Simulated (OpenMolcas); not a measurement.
Pa4+: moving the ligands

Pa4+ with 6 ligands (chloride) in trigonal prismatic coordination (D3h) at 2.66 Å, a polar angle of 54.5° against the regular 49.1°. A charge of +0.333 e stands 2.6 Å behind each ligand. Ligand basis ANO-RCC-VDZP.
```
Pa    0.0000    0.0000    0.0000
Cl    2.1656    0.0000    1.5446
Cl   -1.0828    1.8754    1.5446
Cl   -1.0828   -1.8754    1.5446
Cl    2.1656    0.0000   -1.5446
Cl   -1.0828    1.8754   -1.5446
Cl   -1.0828   -1.8754   -1.5446
```

* Program: OpenMolcas 26.06
* Method: CASSCF
* Basis: ANO-RCC-VDZP [8s7p5d3f1g]
* Scalar Hamiltonian: DKH2, point nucleus
* Active space: 1 electron in 7 orbitals (5f)
* State averaging: 2S+1 = 2 odd, 7 roots
* Spin-orbit coupling: state interaction with AMFI integrals over the reference wave functions

Runs around this geometry, states (labels of D3, the rotations of D3h). Energies in cm-1 above the lowest state or level, χT in cm3 K/mol.

| R (Å) | Ground state | First state of that spin | First gap with spin-orbit (degeneracies) | Width of lowest J | χT at 300 K |
| --- | --- | --- | --- | --- | --- |
| 2.49 | 2A1 | 2A2 1256 | 1588 (2, 2) | 2012 | 0.483 |
| 2.66 | 2A1 | 2A2 530.5 | 916.7 (2, 2) | 1354 | 0.567 |
| 2.72 | 2A1 | 2A2 388.2 | 771.7 (2, 2) | 1199 | 0.589 |

Taking the width of the lowest J multiplet as R^-n, n = -ln(1199 / 2012) / ln(2.72 / 2.49) = 5.9 between the shortest and longest distance.

No measured value stands beside these numbers; the geometry is a model, was not optimised and need not be the one that this ion takes.

Cost: 3 timed runs behind this (inputs of 7 atoms) needed 1.8 to 2.2 min of wall time each, on one thread of Arm Neoverse V2 or Intel Xeon Platinum 8259CL (Skylake/Cascade Lake). Launch command: `OMP_NUM_THREADS=1 MOLCAS_MEM=2457 MOLCAS_PROJECT=a pymolcas a.inp > a.log`. The hosts were shared, so the times are rough.
